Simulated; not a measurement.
Values are calculated unless marked as measured or tabulated.
Valence configurations of Md+ (all share [Rn]). Level of theory: non-relativistic Kohn-Sham, r2SCAN, spin-polarised, spherical densities, point nucleus; open shells are filled with parallel spins first (spin-orbit coupling, left out, can overturn this in heavy ions); meta-GGA in the generalised Kohn-Sham scheme; relativity is left out, which matters for an element this heavy (a radial shooting solver on a logarithmic mesh with Libxc functionals). Order these by energy: 5f10.5 6d2 7s1 7p0.5; 5f13 7s1; 5f11 7s2 7p1; 5f12.5 6d0.5 7s1; 5f14; 5f12 7s1 7p1; 5f13 6d1; 5f13 7p1; 5f12 6d1 7s1; 5f12.5 7s1 7p0.5.

Answer. From the lowest, in eV above it: 5f14 0.000; 5f13 7s1 9.762; 5f13 6d1 10.491; 5f13 7p1 12.420; 5f12.5 6d0.5 7s1 16.732; 5f12.5 7s1 7p0.5 18.195; 5f12 6d1 7s1 24.514; 5f12 7s1 7p1 28.396; 5f11 7s2 7p1 52.397; 5f10.5 6d2 7s1 7p0.5 55.637. NIST lists [Rn] 5f13 7s1 as the ground configuration; this level of theory puts 5f14 lower, by 9.762 eV. The energies are those of spherical high-spin densities, not of single terms. Relativity is left out, which favours d and f over s occupation in heavy atoms.

Time and hardware: 10 timed runs behind this took 0.34 to 0.39 s of wall time each (median 0.37 s), on one thread (processor not recorded).
